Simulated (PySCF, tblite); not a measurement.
Isomers of C4H8OSSi. Calculated harmonic vibrations of the isolated species, GFN2-xTB (tblite), most abundant isotopes, no scaling. Against measured fundamentals such values can be off by several per cent, at times by over 20. Modes of hydrogen on silicon and sulfur can be 10 to 20 % off. One conformer each.

Electronic energies: PBE0/pcSseg-1 single points on the GFN2-xTB geometries (PySCF, gas phase).

| SMILES | electronic energy, lowest = 0 (kJ/mol) |
| --- | --- |
| C=CO[Si@@H](S)C=C | 89.6 |
| C=C[SiH2]OC(C)=S | 111.7 |
| CC#C[Si@](C)(O)S | 0.0 |
| C=C[Si@@H]1OCCS1 | 16.9 |

Question: How do GFN2-xTB zero-point energies change the relative energies?

Answer: 
| SMILES | ZPE (kJ/mol) | of it from modes above 1550 cm⁻¹ | electronic (kJ/mol) | with ZPE, lowest = 0 (kJ/mol) | lowest mode (cm⁻¹) | rings |
| --- | --- | --- | --- | --- | --- | --- |
| CC#C[Si@](C)(O)S | 278.3 | 159.4 | 0.0 | 0.0 | 5i | 0 |
| C=C[Si@@H]1OCCS1 | 292.6 | 150.1 | 16.9 | 31.3 | 49 | 1 |
| C=CO[Si@@H](S)C=C | 275.6 | 159.6 | 89.6 | 86.9 | 37 | 0 |
| C=C[SiH2]OC(C)=S | 277.8 | 146.8 | 111.7 | 111.2 | 45 | 0 |

The zero-point energies span 17.0 kJ/mol, from `C=CO[Si@@H](S)C=C` to `C=C[Si@@H]1OCCS1`. Slightly imaginary modes are left out of the zero-point energy: `CC#C[Si@](C)(O)S` 5.4i cm⁻¹. The order is unchanged.

Question: And how do the electronic energies of GFN2-xTB itself compare?

Answer: `CC#C[Si@](C)(O)S` 73.4; `C=C[Si@@H]1OCCS1` 0.0; `C=CO[Si@@H](S)C=C` 75.1; `C=C[SiH2]OC(C)=S` 62.7 kJ/mol, lowest = 0. Against the energies above, taken from the same isomer `CC#C[Si@](C)(O)S`, the largest difference is 122.4 kJ/mol.

Wall times with 15 atoms in the input: PBE0/pcSseg-1 NMR shielding in PySCF (4 runs), 41 to 57 s each. They ran on one thread of Arm Neoverse N1 or Intel Xeon at 2.5 GHz. The times give a sense of scale. The hosts were shared with other jobs, which can slow a run.
